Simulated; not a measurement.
A set of 12 reactions (ligand exchange), with CCSD(T)/CBS values in kJ/mol:

| reaction | ΔE |
| --- | --- |
| `O[SiH](O)C[SiH2]Cl` + `O[SiH2]F` → `O[SiH](O)O[SiH2]F` + `C[SiH2]Cl` | -114.6 |
| `[SiH3][N]([SiH3])[GeH3]` + `C1[SiH2][AsH]1` → `[SiH3][As]1C[SiH2]1` + `[SiH3][NH][GeH3]` | 19.3 |
| `O=C([SiH3])O[SiH3]` + `OCS` → `OCS[SiH3]` + `O=CO[SiH3]` | -76.1 |
| `C=C1[Se][SiH]1[SiH3]` + `[NH2][GaH][OH]` → `[NH2][GaH][O][SiH3]` + `C=C1[SiH2][Se]1` | -93.4 |
| `BC(=C)[O][GeH3]` + H–F → `[F][GeH3]` + `BC(=C)O` | -29.6 |
| `C[SiH](O)[Si](O)(O)O` + `O[SiH3]` → `C[SiH](O)O[SiH3]` + `O[SiH](O)O` | -155.0 |
| `[F][InH][GeH3]` + `O[SiH3]` → `[SiH3][O][GeH3]` + `[F][InH2]` | 23.7 |
| `CO[SiH2]S[SiH2]F` + `N[SiH2]S` → `N[SiH2]S[SiH2]F` + `CO[SiH2]S` | -3.7 |
| `BC[SiH](C)Cl` + CH₃OH → `CO[SiH](C)Cl` + `BC` | -87.3 |
| `[CH3][AlH][O][SiH2][GaH2]` + `B/C=C/O` → `B/C=C\O[SiH2][GaH2]` + `[CH3][AlH][OH]` | 45.4 |
| `C=C1[Se][SiH]1[SiH3]` + `[NH2][Cd][OH]` → `[NH2][Cd][O][SiH3]` + `C=C1[SiH2][Se]1` | -96.9 |
| `N[SiH2]N[CH2][AlH2]` + `CC(N)=S` → `CC(=S)[NH][AlH2]` + `CN[SiH2]N` | -113.8 |

Calculated with an electronic-structure code (gas phase, PBE0-D4/def2-TZVP geometries, no zero-point term in ΔE). CBS: MP2 limit from def2 TZ/QZ plus the TZ coupled-cluster correction, frozen cores. This one scheme is used for every species. Double bonds are as drawn, so ΔE can hold a change between cis and trans. Functionals use def2-TZVPP. B3LYP here is the variant with VWN-RPA as its local correlation; programs differ in this. def2 core potentials past Kr. For As, Cd, Ga, Ge, In, Se outer-core shells are correlated without core-valence functions, which leaves a few kJ/mol of doubt a bond. Scalar relativity is left out up to krypton. One conformer a species, not always the lowest.

Question: Give the mean, mean absolute and largest difference (level minus CCSD(T)/CBS, kJ/mol) for: PBE-D4, r2SCAN-D4, PBE0-D4, B3LYP-D4, ωB97M-V, B2PLYP, PBE, r2SCAN, PBE0, MP2/def2-TZVPP, CCSD(T)/def2-TZVPP, HF/def2-QZVPP, SCS-MP2/def2-QZVPP, CCSD/CBS(def2). (Best estimate.)

Answer: Computed: 
```json
{"level": "PBE-D4", "mean": "8.9", "mean absolute": "13.0", "largest": "31.9"}
{"level": "r2SCAN-D4", "mean": "0.2", "mean absolute": "4.1", "largest": "-12.4"}
{"level": "PBE0-D4", "mean": "5.3", "mean absolute": "8.8", "largest": "19.5"}
{"level": "B3LYP-D4", "mean": "-0.4", "mean absolute": "2.8", "largest": "-9.3"}
{"level": "ωB97M-V", "mean": "-1.1", "mean absolute": "3.5", "largest": "-10.4"}
{"level": "B2PLYP", "mean": "-3.7", "mean absolute": "4.4", "largest": "-12.2"}
{"level": "PBE", "mean": "7.4", "mean absolute": "13.2", "largest": "29.6"}
{"level": "r2SCAN", "mean": "-0.2", "mean absolute": "4.2", "largest": "-14.4"}
{"level": "PBE0", "mean": "3.8", "mean absolute": "8.9", "largest": "17.2"}
{"level": "MP2/def2-TZVPP", "mean": "-2.8", "mean absolute": "3.5", "largest": "-8.5"}
{"level": "CCSD(T)/def2-TZVPP", "mean": "-1.4", "mean absolute": "2.1", "largest": "-8.4"}
{"level": "HF/def2-QZVPP", "mean": "-16.1", "mean absolute": "20.1", "largest": "-39.1"}
{"level": "SCS-MP2/def2-QZVPP", "mean": "-5.1", "mean absolute": "5.8", "largest": "-12.8"}
{"level": "CCSD/CBS(def2)", "mean": "-1.8", "mean absolute": "2.6", "largest": "-5.1"}
```

The largest T1 diagnostic in the set is 0.017, for `CC(=S)[NH][AlH2]` (customary mark 0.02).

CCSD(T)/CBS is a level of theory with its own doubt, and the functionals carry their triple-zeta basis error, so these figures describe this set and don't rank the functionals.

Wall times of runs on species here (2 to 15 atoms): PBE-D4/def2-TZVPP single point (45 runs), 0.2 to 13 s each on 2 to 4 threads, plus one NVIDIA H100 GPU for 6 of the runs; r2SCAN-D4/def2-TZVPP single point (45 runs), 0.5 to 18 s each on 2 to 4 threads, plus one NVIDIA H100 GPU for 6 of the runs; B97M-V/def2-TZVPP single point (33 runs), 0.45 to 30 s each on 2 to 4 threads, plus one NVIDIA H100 GPU for 2 of the runs; CCSD(T)/def2-QZVPP single point (8 runs), 0.75 to 87 s each on 2 threads, plus one NVIDIA H100 GPU for 5 of the runs; PBE0-D4/def2-TZVP relaxation (45 runs), 0.76 s to 2.6 min each on 2 to 4 threads, plus one NVIDIA H100 GPU for 7 of the runs; PBE0-D4/def2-TZVP vibrational analysis (33 runs), 1.2 s to 6.5 min each on 2 to 4 threads, plus one NVIDIA H100 GPU for 3 of the runs. They ran on various AMD EPYC, Arm Neoverse and Intel Xeon processors (where recorded). Some hosts and some GPUs were shared with other jobs. The program was a development build.
